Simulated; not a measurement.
Species: the californium ion Cf2+. Configuration: [Rn] 5f10.

Calculated with a radial shooting solver on a logarithmic mesh with Libxc functionals: Dirac Kohn-Sham, PBE, spin-unpolarised, spherical densities, point nucleus; open shells fill j = l - 1/2 first.

Energy parts (eV):
total: -900930.25
kinetic: 1150916.16
electron-nucleus: -2368682.99
Hartree: 331518.63
exchange-correlation: -14682.05

Orbitals (lengths in bohr, moments of r in powers of bohr; <r^-3> diverges for s and p1/2; r(max) is where P^2 peaks; r(90%) holds 90 % of the orbital's charge):
1s1/2: occ. 2; eigenvalue (eV) -135467.5; <r> 0.01237; r(90%) 0.0231; r(max) 0.007182
2s1/2: occ. 2; eigenvalue (eV) -25934.84; <r> 0.05106; r(90%) 0.0813; r(max) 0.04389
2p1/2: occ. 2; eigenvalue (eV) -25044.44; <r> 0.04099; r(90%) 0.0700; r(max) 0.03074
2p3/2: occ. 4; eigenvalue (eV) -19771.07; <r> 0.05209; r(90%) 0.0848; <r^-3> 44570; r(max) 0.04050
3s1/2: occ. 2; eigenvalue (eV) -6685.196; <r> 0.1334; r(90%) 0.197; r(max) 0.1244
3p1/2: occ. 2; eigenvalue (eV) -6283.053; <r> 0.1249; r(90%) 0.190; r(max) 0.1147
3p3/2: occ. 4; eigenvalue (eV) -5047.664; <r> 0.1448; r(90%) 0.217; <r^-3> 11370; r(max) 0.1340
3d3/2: occ. 4; eigenvalue (eV) -4432.511; <r> 0.1244; r(90%) 0.193; <r^-3> 2036; r(max) 0.1025
3d5/2: occ. 6; eigenvalue (eV) -4191.934; <r> 0.1301; r(90%) 0.201; <r^-3> 1506; r(max) 0.1075
4s1/2: occ. 2; eigenvalue (eV) -1773.789; <r> 0.2884; r(90%) 0.413; r(max) 0.2761
4p1/2: occ. 2; eigenvalue (eV) -1589.763; <r> 0.2858; r(90%) 0.414; r(max) 0.2716
4p3/2: occ. 4; eigenvalue (eV) -1257.520; <r> 0.3240; r(90%) 0.467; <r^-3> 3107; r(max) 0.3081
4d3/2: occ. 4; eigenvalue (eV) -971.5011; <r> 0.3183; r(90%) 0.471; <r^-3> 529.6; r(max) 0.2949
4d5/2: occ. 6; eigenvalue (eV) -911.9798; <r> 0.3293; r(90%) 0.486; <r^-3> 380.3; r(max) 0.3050
4f5/2: occ. 6; eigenvalue (eV) -535.1782; <r> 0.3132; r(90%) 0.482; <r^-3> 97.56; r(max) 0.2557
4f7/2: occ. 8; eigenvalue (eV) -518.8677; <r> 0.3185; r(90%) 0.489; <r^-3> 90.50; r(max) 0.2600
5s1/2: occ. 2; eigenvalue (eV) -414.1004; <r> 0.5896; r(90%) 0.831; r(max) 0.5643
5p1/2: occ. 2; eigenvalue (eV) -339.4898; <r> 0.6090; r(90%) 0.866; r(max) 0.5772
5p3/2: occ. 4; eigenvalue (eV) -255.1547; <r> 0.6898; r(90%) 0.980; <r^-3> 784.0; r(max) 0.6506
5d3/2: occ. 4; eigenvalue (eV) -147.1707; <r> 0.7585; r(90%) 1.10; <r^-3> 113.6; r(max) 0.6917
5d5/2: occ. 6; eigenvalue (eV) -134.6713; <r> 0.7865; r(90%) 1.14; <r^-3> 80.01; r(max) 0.7149
5f5/2: occ. 6; eigenvalue (eV) -18.8613; <r> 1.167; r(90%) 1.89; <r^-3> 10.26; r(max) 0.8646
5f7/2: occ. 4; eigenvalue (eV) -17.2434; <r> 1.211; r(90%) 1.98; <r^-3> 9.144; r(max) 0.8831
6s1/2: occ. 2; eigenvalue (eV) -70.1609; <r> 1.305; r(90%) 1.86; r(max) 1.190
6p1/2: occ. 2; eigenvalue (eV) -48.3432; <r> 1.458; r(90%) 2.11; r(max) 1.293
6p3/2: occ. 4; eigenvalue (eV) -35.3665; <r> 1.724; r(90%) 2.50; <r^-3> 111.9; r(max) 1.508

The highest occupied level is 5f7/2 at -17.243 eV. For comparison, the ionisation energy in NIST's Atomic Spectra Database is 22.4 eV (semi-empirical). In exact Kohn-Sham theory the highest level is minus the ionisation energy, but local and semilocal functionals leave it too shallow, through self-interaction and a potential that decays too fast; potentials with the right tail come closer. Summed over all electrons, <r^2> = 54.12 bohr^2, which gives a Langevin (diamagnetic) susceptibility term of -42.9 x 10^-6 cm^3/mol. The density falls to 0.001 e/bohr^3 at r = 3.60 bohr.

Beside tabulated values, note that spin-unpolarised runs miss the spin-polarisation part of the exchange energy of open shells.

Run time: the run behind this took 0.23 s of wall time on one thread (processor not recorded).
